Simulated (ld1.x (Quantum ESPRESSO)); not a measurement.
## What one change does to a pseudopotential (Bk (Z = 97), TM)

berkelium (Bk), norm-conserving Troullier–Martins (Kleinman–Bylander form), made with ld1.x (Quantum ESPRESSO) 7.5 (PBEsol, scalar-relativistic). Core [Xe] 4f14 5d10 6s2, reference 5f9 6p6 6d0 7s1 7p0 (charge +1). Waves: 6p (bound): rc 2.55 bohr; 6d (bound, empty): rc 4.15 bohr; 5f (bound): rc 1.55 bohr; 7s (bound): rc 2.55 bohr. Local part: the s channel. Core correction: a·sin(br)/r model core, default radius (core density twice the valence density).

All-electron outer shells of the reference configuration (PBEsol, scalar-relativistic, ld1.x):

| shell | level (eV) | outermost node (bohr) | outermost maximum (bohr) |
| --- | --- | --- | --- |
| 5d | -127.84 | 0.39 | 0.71 |
| 6s | -61.11 | 0.70 | 1.21 |
| 6p | -30.36 | 0.80 | 1.47 |
| 5f | -10.13 | 0.39 | 0.89 |
| 7s | -9.24 | 1.58 | 3.16 |
| 6d | -6.56 | 0.96 | 2.28 |
| 7p | -5.04 | 2.04 | 4.37 |

Change: all radii but the core radius scaled by about 1.09 (s 2.78, p 2.78, d 4.52, f 1.70 bohr).

Cutoffs: the cutoffs (Ry, on a coarse ladder) from which the occupation-weighted sum of valence levels, in a spherical-Bessel basis at the reference potential, stays within 10 and 1 mRy of its value at 400 Ry; they do not see the model core or the augmentation charge, which bear on the density cutoff. Errors are all-electron minus pseudo energies relative to the spin-unpolarised reference configuration.

Q: What does the change do?

A: The potential gets softer (120 Ry and 180 Ry → 110 Ry and 160 Ry); of the 7 tests that both files solve, the error grows in 4 and shrinks in 1 by more than 15 % and 0.3 meV (median size 143.5 → 210.4 meV); neither file shows a bound ghost. A larger radius leaves more room for a smooth pseudo-wave, so fewer plane waves are needed.

```tsv
quantity	base	changed
cutoff, loose	120 Ry	110 Ry
cutoff, tight	180 Ry	160 Ry
loose cutoff by channel (10 mRy a level)	p 10 Ry, f 100 Ry, s 10 Ry	p 10 Ry, f 100 Ry, s 6 Ry
bound ghosts	none	none
error for 5f9 6p6 6d0 7s2 7p0, meV [ΔE -6.55 eV]	+7.4	+4.4
error for 5f9 6p6 6d0 7s0 7p0, meV [ΔE 12.10 eV]	-16	-19
error for 5f8 6p6 6d0 7s0 7p0, meV [ΔE 36.72 eV]	-391	-336
error for 5f9 6p5 6d0 7s2 7p0, meV [ΔE 22.07 eV]	-143	-210
error for 5f7 6p6 6d0 7s0 7p0, meV [ΔE 76.37 eV]	-1748	-1569
error for 5f9 6p6 6d0 7s1 7p1, meV [ΔE -3.32 eV]	-140	-170
error for 5f8 6p6 6d0 7s2 7p0, meV [ΔE 2.81 eV]	-289	-414
```

Timing: of two timed runs behind this, the shorter took 2.2 s of wall time and the longer 3.1 s, on one thread (processor not recorded).
